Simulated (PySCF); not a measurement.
Isomers of C3H10Si2, mass 102.032 u with the commonest isotopes. Method: PBE0-D3(BJ)/def2-SVP geometry optimisation, gas phase (PySCF). One conformer each, none proved a minimum here; rigid rotors.

Task: Order these by rotational constant A, largest first.
A. `[CH3:1][CH:2]1[SiH2:3][CH2:4][SiH2:5]1` with C1–C2–Si3–C4 -145°, C2–Si3–C4–Si5 18°, Si3–C4–Si5–C2 -18°, C1–C2–Si5–C4 145°
B. `[CH2:1]1[CH2:2][SiH2:3][SiH2:4][CH2:5]1` with C5–C1–C2–Si3 52°, C1–C2–Si3–Si4 -26°, C2–Si3–Si4–C5 -1°, Si3–Si4–C5–C1 27°
C. `C[SiH]1C[SiH2]C1`
D. `[CH3:1][SiH2:2]/[CH:3]=[CH:4]/[SiH3:5]` with C1–Si2–C3–C4 1°

Result: D (8164 MHz), C (5469 MHz), A (3883 MHz), B (3583 MHz).

Task: Order these by rotational constant B, smallest first.
A. `C[SiH]1C[SiH2]C1`
B. `[CH3:1][SiH2:2]/[CH:3]=[CH:4]\[SiH3:5]` with C1–Si2–C3–C4 -176°
C. `[CH2:1]1[CH2:2][SiH2:3][SiH2:4][CH2:5]1` with C5–C1–C2–Si3 52°, C1–C2–Si3–Si4 -26°, C2–Si3–Si4–C5 -1°, Si3–Si4–C5–C1 27°
D. `[CH3:1][CH:2]1[SiH2:3][CH2:4][SiH2:5]1` with C1–C2–Si3–C4 -145°, C2–Si3–C4–Si5 18°, Si3–C4–Si5–C2 -18°, C1–C2–Si5–C4 145°
E. `[CH3:1][SiH2:2]/[CH:3]=[CH:4]/[SiH3:5]` with C1–Si2–C3–C4 1°

Result: E (1112 MHz), B (1261 MHz), A (2171 MHz), D (2964 MHz), C (3228 MHz).

Task: Order these by rotational constant C, largest first.
A. `[CH3:1][SiH2:2]/[CH:3]=[CH:4]/[SiH3:5]` with C1–Si2–C3–C4 1°
B. `C[SiH]1C[SiH2]C1`
C. `[CH3:1][CH:2]1[SiH2:3][CH2:4][SiH2:5]1` with C1–C2–Si3–C4 -145°, C2–Si3–C4–Si5 18°, Si3–C4–Si5–C2 -18°, C1–C2–Si5–C4 145°
D. `[CH3:1][SiH2:2]/[CH:3]=[CH:4]\[SiH3:5]` with C1–Si2–C3–C4 -176°

Result: B (1895 MHz), C (1854 MHz), D (1129 MHz), A (1008 MHz).

```csv
SMILES,point group,Ia (u·Å²),Ib (u·Å²),Ic (u·Å²),κ,μa (D),μb (D),μc (D)
C[SiH2]/C=C/[SiH3],Cs,61.90,454.42,501.40,-0.97,0.45,0.67,0.00
C[SiH]1C[SiH2]C1,Cs,92.42,232.75,266.69,-0.85,0.73,0.00,0.30
CC1[SiH2]C[SiH2]1,Cs,130.14,170.53,272.66,0.09,0.03,0.00,0.51
C[SiH2]/C=C\[SiH3],near Cs,62.01,400.80,447.71,-0.96,0.75,0.91,0.03
C1C[SiH2][SiH2]C1,Cs,141.06,156.55,269.40,0.58,0.00,1.09,0.19
```

Cost: 5 timed runs behind this (PBE0-D3(BJ)/def2-SVP geometry optimisation; inputs of 15 atoms) needed 30 to 76 s of wall time each (median 37 s), on one thread of Arm Neoverse V1 or Intel Xeon Platinum 8488C (where recorded). Some hosts were shared with other jobs.
